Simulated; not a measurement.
Reactions of `CBOCO`.

Computed with an electronic-structure code on PBE0-D4/def2-TZVP structures; ΔE is electronic, products minus reactants. CBS: MP2 limit from def2 TZ/QZ plus the TZ coupled-cluster correction, frozen cores. This one scheme is used for every species. def2 core potentials past Kr. For In, Se outer-core shells are correlated without core-valence functions, which leaves a few kJ/mol of doubt a bond. Scalar relativity is left out up to krypton. Each species was taken in one conformer, which may not be the lowest.

| reaction | MP2/CBS(def2) (kcal/mol) | CCSD(T)/CBS(def2) (kcal/mol) |
| --- | --- | --- |
| `CBOCO` + `ClB(Cl)[SeH]` → `BOCO` + `C[Se]B(Cl)Cl` | 10.6 | 11.4 |
| `CBOCO` + `CNC=[Se]` → `CBNC=[Se]` + `COCO` | 13.5 | 12.3 |
| `CBOCO` + `CC(C)CN` → `CBC(C)C` + `NCOCO` | 45.3 | 44.3 |
| `CBOCO` + `[OH][In]([SH])[O][SiH3]` → `OCOB[SiH3]` + `C[O][In]([OH])[SH]` | 62.1 | 58.8 |
| `CBOCO` + `BC[SiH2]CC` → `CB[SiH2]CC` + `BCOCO` | 68.2 | 65.0 |
| `CBOCO` + `CO[SiH](N)F` → `CBO[SiH](N)F` + `COCO` | -2.6 | -2.5 |

Largest T1 diagnostic: 0.017, for `CBNC=[Se]`.

Wall-clock times of runs on species here: PBE0-D4/def2-TZVP vibrational analysis (10 runs), 87 s to 7.5 min each. They ran on 2 to 4 threads of various Arm Neoverse and Intel Xeon processors (where recorded), plus one NVIDIA H100 GPU for one of the runs. Some shared hosts and GPUs; development build.
